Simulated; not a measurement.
Task: Charge is removed step by step from the 1s1/2 level of the strontium ion Sr+, starting from [Kr] 5s1. All-electron calculation, Dirac Kohn-Sham, PBE, spin-unpolarised, spherical densities, point nucleus. Program: a radial shooting solver on a logarithmic mesh with Libxc functionals. At the starting occupation the eigenvalue is -15937.4 eV. Estimate the energy to remove one whole electron from this level, the eigenvalue at the end, and how far E(n) bends from a straight line.

Result: Delta-SCF 16179.8 eV; final eigenvalue -16420.2 eV; the deviation from the straight line is -60.410 eV at 0.5 electron removed, the largest on the grid computed. Slater's transition state (half an electron removed) gives 16180.3 eV. Integrating minus the eigenvalue over the occupation (Janak's theorem) gives 16179.8 eV. The mean slope of the eigenvalue, de/dn, is 483 eV per electron.

Time and hardware: 9 timed runs behind this needed 0.1 to 0.11 s of wall time each (median 0.1 s), on one thread of Arm Neoverse V2. The hosts were shared with other jobs, which can slow a run.
